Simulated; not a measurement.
Harmonic frequencies (cm⁻¹) at PBE0-D4/def2-TZVP from the program: 73, 78, 84, 114, 158, 248, 286, 343, 430, 506, 526, 754, 784, 816, 874, 903, 907, 936, 941, 1140, 1180, 1211, 1479, 1493, 1498, 2204, 2208, 2220, 2228, 3020, 3087, 3124, 3918.

Each molecule was computed in one conformer, which needn't be the lowest.

Q: Which molecule is it?
A. `CO[SiH2]O[SiH3]`
B. `CS[SiH](F)Cl`
C. `CO[SiH](O)[SiH3]`
D. `OC[SiH2][SiH2]O`

A: C.

Wall-clock times of runs on species here: PBE0-D4/def2-TZVP vibrational analysis (4 runs), 2.3 to 4.1 min each. They ran on 4 threads of Arm Neoverse V1 (where recorded). Some shared hosts; development build.
